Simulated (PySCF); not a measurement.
Field gradients from PBE0/pcSseg-1 densities (PySCF, non-relativistic) at GFN2-xTB geometries, isolated species, one conformer each; χzz is the principal value of largest magnitude, with Q(14N) = 0.02044 b, Q(35Cl) = −0.0817 b, Q(17O) = −0.0256 b. Where η is near 1, a small change in the tensor can flip the sign of χzz. GFN2-xTB bond lengths can be off by several hundredths of an ångström, more for odd bonds, and the gradients follow them. With a basis this small, the couplings can be 20 % off.

Task: These 14N couplings (χzz in MHz, η) are listed in rising order: (-5.555, 0.01); (-5.315, 0.35); (-5.092, 0.90); (-4.802, 0.32); (-4.610, 0.28); (-4.134, 0.52). Assign them to: the silicon-bound nitrogen of `C[Si@@](N)([SiH3])CF`; the C=N nitrogen of `C=CC/C(=N\[SiH3])[C@@H](C)O`; the cyano nitrogen of `N#C[Si@@H]1CC[C@@H](Cl)[SiH2]C1`; the imine nitrogen of `[H]/N=C/[C@H](OC1CC1)[SiH2]C`; the C=N nitrogen of `C=N[SiH2][C@@H](C)CC(C)=O`; the silicon-bound nitrogen of `CN(C)[Si@H](F)[SiH3]`.

Result: -5.555 MHz, η 0.01: the cyano nitrogen of `N#C[Si@@H]1CC[C@@H](Cl)[SiH2]C1`; -5.315 MHz, η 0.35: the silicon-bound nitrogen of `CN(C)[Si@H](F)[SiH3]`; -5.092 MHz, η 0.90: the C=N nitrogen of `C=N[SiH2][C@@H](C)CC(C)=O`; -4.802 MHz, η 0.32: the imine nitrogen of `[H]/N=C/[C@H](OC1CC1)[SiH2]C`; -4.610 MHz, η 0.28: the silicon-bound nitrogen of `C[Si@@](N)([SiH3])CF`; -4.134 MHz, η 0.52: the C=N nitrogen of `C=CC/C(=N\[SiH3])[C@@H](C)O`.

Task: These 35Cl couplings (χzz in MHz, η) are listed in rising order: (-76.32, 0.04); (-72.69, 0.02); (-39.41, 0.07). Assign them to: the alkyl chlorine of `N#C[Si@@H]1CC[C@@H](Cl)[SiH2]C1`; the silicon-bound chlorine of `C=C(C#N)[Si](C)(C)Cl`; the alkyl chlorine of `N#C[C@@H]1[C@@H]([SiH2][SiH3])C[C@@H]1Cl`.

Result: -76.32 MHz, η 0.04: the alkyl chlorine of `N#C[C@@H]1[C@@H]([SiH2][SiH3])C[C@@H]1Cl`; -72.69 MHz, η 0.02: the alkyl chlorine of `N#C[Si@@H]1CC[C@@H](Cl)[SiH2]C1`; -39.41 MHz, η 0.07: the silicon-bound chlorine of `C=C(C#N)[Si](C)(C)Cl`.

Task: Rank these 17O sites by the size of the quadrupole coupling, smallest first.
A. The ketone oxygen of `C=N[SiH2][C@@H](C)CC(C)=O`
B. The alcohol oxygen of `C=CC/C(=N\[SiH3])[C@@H](C)O`
C. The silanol oxygen of `C=CCN(C)[Si@H](O)C=C`
D. The ether oxygen of `[H]/N=C/[C@H](OC1CC1)[SiH2]C`
E. The amide oxygen of `CCNC(=O)C/C=C\[SiH3]`

Result: C (9.011 MHz), E (9.548 MHz), A (10.71 MHz), B (11.44 MHz), D (12.01 MHz).

All sites together:

```
nucleus                                                            site  Vzz (au)     η  χzz (MHz)
    14N              the silicon-bound nitrogen of C[Si@@](N)([SiH3])CF    -0.960  0.28     -4.610
    14N                 the C=N nitrogen of C=CC/C(=N\[SiH3])[C@@H](C)O    -0.861  0.52     -4.134
    14N           the cyano nitrogen of N#C[Si@@H]1CC[C@@H](Cl)[SiH2]C1    -1.157  0.01     -5.555
    14N              the imine nitrogen of [H]/N=C/[C@H](OC1CC1)[SiH2]C    -1.000  0.32     -4.802
    14N                   the C=N nitrogen of C=N[SiH2][C@@H](C)CC(C)=O    -1.060  0.90     -5.092
    14N              the silicon-bound nitrogen of CN(C)[Si@H](F)[SiH3]    -1.107  0.35     -5.315
   35Cl           the alkyl chlorine of N#C[Si@@H]1CC[C@@H](Cl)[SiH2]C1     3.787  0.02     -72.69
   35Cl              the silicon-bound chlorine of C=C(C#N)[Si](C)(C)Cl     2.053  0.07     -39.41
   35Cl  the alkyl chlorine of N#C[C@@H]1[C@@H]([SiH2][SiH3])C[C@@H]1Cl     3.976  0.04     -76.32
    17O                      the silanol oxygen of C=CCN(C)[Si@H](O)C=C     1.498  0.42     -9.011
    17O                the ether oxygen of [H]/N=C/[C@H](OC1CC1)[SiH2]C     1.997  0.96     -12.01
    17O                        the amide oxygen of CCNC(=O)C/C=C\[SiH3]    -1.587  0.02      9.548
    17O                  the ketone oxygen of C=N[SiH2][C@@H](C)CC(C)=O    -1.780  0.43      10.71
    17O               the alcohol oxygen of C=CC/C(=N\[SiH3])[C@@H](C)O    -1.902  0.94      11.44
```

Timing: 10 timed runs behind this (PBE0/pcSseg-1 NMR shielding; inputs of 16 to 22 atoms) took 42 s to 1.9 min of wall time each (median 57 s), on one thread of various Arm Neoverse processors. The hosts were shared with other jobs, which can slow a run.
